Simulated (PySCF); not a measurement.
## Computed spin Hamiltonian

C5H9OS (doublet state).
Geometry (GFN2-xTB, Å), atoms numbered from 1 in this order:
```
atom  x, y, z in Å
C1     1.9985   -1.4491    0.3994
S2     1.1816    0.1470    0.6842
C3    -0.3139    0.0021   -0.1643
C4    -0.6725   -1.2325   -0.9071
C5    -1.2211    1.1102   -0.1441
C6    -0.7930    2.3367    0.6306
O7    -2.3001    1.0589   -0.7334
H8     2.1616   -1.5976   -0.6633
H9     1.3966   -2.2526    0.8118
H10    2.9505   -1.3948    0.9179
H11   -0.7205   -2.1035   -0.2506
H12   -1.6543   -1.0729   -1.3502
H13    0.0412   -1.4502   -1.7042
H14   -1.5681    3.0941    0.5566
H15   -0.6328    2.0829    1.6767
H16    0.1387    2.7303    0.2285
```

The hyperfine couplings belong to this conformer and change with its torsions.

Identity: `CS[C](C)C(C)=O` [radical].

Method: UKS B3LYP, pcH-1 on C H O S, non-relativistic, mean-field spin-orbit, GIAO in PySCF. Isolated species at its GFN2-xTB geometry (one conformer only). Couplings are sensitive to structure, and on GFN2-xTB geometries they can be far from those on DFT ones. The SCF solution wasn't tested for stability.

| Property | Result |
| --- | --- |
| g1, g2, g3 | 2.00197, 2.00696, 2.01073 |
| g_iso | 2.00655 |
| Form of g | rhombic: the two nearest values differ by 43 % of g3 − g1 |
| ⟨S²⟩ | 0.7586 (exact 0.7500) |
| α and β electrons | 32, 31 |
| HOMO–LUMO gap, α and β orbitals | 5.57, 3.93 eV |
| Total energy | -669.36182 Eh |

Isotropic coupling and dipolar principal values T1 to T3, in 10⁻⁴ cm⁻¹ (1 × 10⁻⁴ cm⁻¹ = 2.998 MHz):

```
atom  isotope  a_iso  of which spin–orbit     T1     T2    T3  Mulliken spin population
  C1      13C   -1.3                  0.0   -0.2    0.1   0.1                     -0.01
  S2      33S    2.6                 -0.1   -8.2   -6.9  15.0                      0.20
  C3      13C   18.6                  0.1  -17.4  -17.0  34.3                      0.58
  C4      13C   -6.9                  0.0   -0.5    0.1   0.4                     -0.05
  C5      13C   -9.1                  0.0   -0.9   -0.3   1.3                     -0.05
  C6      13C   -1.3                  0.0   -0.3   -0.1   0.4                      0.00
  O7      17O   -6.3                 -0.1  -27.5   13.7  13.7                      0.26
  H8       1H    6.1                  0.0   -0.7   -0.4   1.1                      0.01
  H9       1H    6.2                  0.0   -0.7   -0.4   1.1                      0.01
 H10       1H   -0.5                  0.0   -0.6   -0.5   1.1                      0.00
 H11       1H   21.9                  0.0   -1.2   -0.8   2.0                      0.03
 H12       1H    0.5                  0.0   -1.3   -0.7   2.0                      0.00
 H13       1H   22.0                  0.0   -1.2   -0.8   2.0                      0.03
 H14       1H   -0.4                  0.0   -0.6   -0.3   1.0                      0.00
 H15       1H    0.1                  0.0   -0.9   -0.5   1.4                      0.00
 H16       1H    0.1                  0.0   -0.9   -0.5   1.4                      0.00
```

Largest spin populations (Mulliken): C3 (+0.58), O7 (+0.26) and S2 (+0.20). Three atoms exceed +0.15. The angles at C3 add up to 360.0°, so it is planar.

C3, the radical centre as drawn in `CS[C](C)C(C)=O`, holds a spin population of +0.58 out of 1.

Axes: g3 points within 11° of the C3–C5 bond.

Under fast tumbling the dipolar parts average out, and these isotropic splittings remain: 3 × 1H (H11/H12/H13, I = 1/2, 4 lines) with 1.58 mT and 3 × 1H (H8/H9/H10, I = 1/2, 4 lines) with 0.42 mT.

Nuclei that the bonding pattern makes equivalent are averaged, as if the motion that swaps them (rotation, inversion, ring flip) were fast. The three 1H nuclei of mean +44.4 MHz run from 1.6 to 65.9 MHz in the frozen geometry. The three 1H nuclei of mean +11.8 MHz run from -1.4 to 18.5 MHz in the frozen geometry.

The 17O coupling of O7 (-18.9 MHz) shows only in satellite lines or after enrichment, since that isotope makes up about 0.038 % of natural oxygen.

The 13C coupling of C3 (55.9 MHz) shows only in satellite lines or after enrichment, since that isotope makes up about 1.07 % of natural carbon.

Examples of negative spin density at the nucleus (bohr⁻³): C5 (-0.0242), C4 (-0.0184) and C1 (-0.0036).

Timing: the PySCF run behind this (16 atoms in its input) took 69 s (wall time) on one thread of Arm Neoverse V2, with a peak memory of 1 GiB. The host was shared with other jobs, which can slow a run.
